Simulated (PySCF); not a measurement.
## Indirect couplings

Geometry:
| atom | x (Å) | y (Å) | z (Å) |
| --- | --- | --- | --- |
| C1 | 3.098 | -1.147 | 0.719 |
| C2 | 2.524 | -0.041 | 1.346 |
| C3 | 1.525 | 0.686 | 0.703 |
| C4 | 1.093 | 0.297 | -0.569 |
| S5 | -0.162 | 1.237 | -1.406 |
| C6 | -1.651 | 0.511 | -0.799 |
| C7 | -2.862 | 1.069 | -1.229 |
| C8 | -4.051 | 0.511 | -0.770 |
| N9 | -4.115 | -0.527 | 0.062 |
| C10 | -2.960 | -1.048 | 0.464 |
| C11 | -1.707 | -0.579 | 0.073 |
| C12 | 1.671 | -0.808 | -1.200 |
| C13 | 2.673 | -1.529 | -0.553 |
| H14 | 3.884 | -1.714 | 1.225 |
| H15 | 2.859 | 0.261 | 2.341 |
| H16 | 1.069 | 1.555 | 1.181 |
| H17 | -2.878 | 1.924 | -1.909 |
| H18 | -5.007 | 0.937 | -1.097 |
| H19 | -3.022 | -1.903 | 1.148 |
| H20 | -0.799 | -1.057 | 0.442 |
| H21 | 1.327 | -1.098 | -2.195 |
| H22 | 3.124 | -2.393 | -1.046 |

Couplings: B3LYP/pcJ-1 (without the spin–dipole term) in PySCF, geometry PBE0-D3(BJ)/def2-SVP; gas phase, one conformer, non-relativistic. Couplings are averaged over pairs made equivalent by symmetry, fast rotation or ring inversion, so a value needn't be that of the named pair in this geometry, while other rotamers aren't included; one pair stands for each set, and the list holds a selection of those of at least 1.5 Hz over up to four bonds, among pairs with at least one H atom (others weren't computed).

Isotopes: 13C, 1H, 33S. Couplings to quadrupolar nuclei such as 17O and 33S are rarely resolved in practice.

| pair | bonds | J (Hz) |
| --- | --- | --- |
| C1, H14 | 1 | ? |
| C2, H15 | 1 | 168.8 |
| C3, H16 | 1 | 173.1 |
| C7, H17 | 1 | 172.5 |
| C8, H18 | 1 | 186.6 |
| C1, H15 | 2 | ? |
| C2, H14 | 2 | 1.8 |
| C2, H16 | 2 | ? |
| C3, H15 | 2 | 2.0 |
| C7, H18 | 2 | 10.9 |
| C8, H17 | 2 | ? |
| C1, H16 | 3 | 8.1 |
| C2, H22 | 3 | ? |
| C3, H14 | 3 | 8.3 |
| C3, H21 | 3 | 6.2 |
| C4, H15 | 3 | 9.8 |
| S5, H17 | 3 | 1.8 |
| C6, H18 | 3 | 8.8 |
| C7, H20 | 3 | 5.4 |
| C8, H19 | 3 | ? |
| H15, H16 | 3 | ? |
| H17, H18 | 3 | ? |
| C4, H14 | 4 | -1.7 |
| C7, H19 | 4 | -1.8 |
| H16, H21 | 4 | 1.7 |
| H17, H20 | 4 | 1.9 |

**Question.** Estimate the withheld couplings, with signs.

**Answer.** 
- 1J(C1,H14) = 168.1 Hz (bond length 1.093 Å, sp2 carbon)
- 2J(C1,H15) = 1.6 Hz (angle at C2 120°)
- 2J(C2,H16) = 1.7 Hz (angle at C3 121°)
- 2J(C8,H17) = 3.2 Hz (angle at C7 120°)
- 3J(C2,H22) = 8.5 Hz (dihedral angle 180°)
- 3J(C8,H19) = 12.9 Hz (dihedral angle 180°)
- 3J(H15,H16) = 8.8 Hz (dihedral angle 0°)
- 3J(H17,H18) = 6.2 Hz (dihedral angle 0°)

The B3LYP/pcJ-1 indirect spin-spin coupling run behind this (22 atoms in its input) needed 2 min (wall time) on 2 threads of Intel Xeon at 2.8 GHz, with a peak memory of 3.5 GiB. The host was shared with other jobs, which can slow a run.
